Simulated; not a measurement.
C8H9, doublet (typed; the unrestricted solution is spin-contaminated), geometry from GFN2-xTB. Base run: HF/STO-3G run with an electronic-structure code.

The program was given this input:
Input:
```yaml
crystal:
  periodic: [false, false, false]
  atoms:
    - {symbol: C, position_ang: [2.91742590, -0.17673223, 0.31672927]}
    - {symbol: C, position_ang: [1.42943026, -0.08869902, 0.16920062]}
    - {symbol: C, position_ang: [0.80206715, -0.24088714, -1.06956699]}
    - {symbol: C, position_ang: [-0.57238860, -0.14711991, -1.18853431]}
    - {symbol: C, position_ang: [-1.38289773, 0.10145606, -0.08961078]}
    - {symbol: C, position_ang: [-2.87338756, 0.18291683, -0.22275864]}
    - {symbol: C, position_ang: [-0.76540901, 0.25573044, 1.15673240]}
    - {symbol: C, position_ang: [0.58853417, 0.15451996, 1.22260028]}
    - {symbol: H, position_ang: [3.37915226, -0.51513385, -0.60763733]}
    - {symbol: H, position_ang: [3.17866171, -0.86730227, 1.11669960]}
    - {symbol: H, position_ang: [3.32692235, 0.80022219, 0.57312665]}
    - {symbol: H, position_ang: [1.40921459, -0.43478628, -1.94365835]}
    - {symbol: H, position_ang: [-1.02814033, -0.27008641, -2.16142229]}
    - {symbol: H, position_ang: [-3.31720484, 0.66572598, 0.64450429]}
    - {symbol: H, position_ang: [-3.29692110, -0.81842769, -0.31004307]}
    - {symbol: H, position_ang: [-3.14799907, 0.74228954, -1.11539295]}
    - {symbol: H, position_ang: [-1.36393282, 0.45038901, 2.03507240]}
basis:
  gaussian:
    orbitals: STO-3G
hamiltonian:
  xc: hf
magnetization: {spin_polarized: true, initial_magnetization: 1}
```

Each row names what was changed in the base input (with any setting that the change needs).

```json
[
 {"change": "base", "ΔE vs base (µEh)": "0.0"},
 {"change": "accuracy = high", "ΔE vs base (µEh)": "-42.1"},
 {"change": "point_charge = charge:-1.0 position_ang:3.9241, -4.3441, 2.7968", "ΔE vs base (µEh)": "-903"},
 {"change": "forces = on", "ΔE vs base (µEh)": "0.0"},
 {"change": "fitting.mean_field = def2-universal-JKFIT", "ΔE vs base (µEh)": "-959"},
 {"change": "point_charge = charge:0.5 position_ang:-6.1277, -1.5761, 1.7385", "ΔE vs base (µEh)": "-115"},
 {"change": "lower_state_search = light", "ΔE vs base (µEh)": "0.0"},
 {"change": "lower_state_search = off", "ΔE vs base (µEh)": "0.0"},
 {"change": "lower_state_search = full", "ΔE vs base (µEh)": "0.0"},
 {"change": "nuclear_model = gaussian", "ΔE vs base (µEh)": "17.1"},
 {"change": "point_charge = charge:1.0 position_ang:-3.6496, -4.9989, 2.1336", "ΔE vs base (µEh)": "-1001"}
]
```
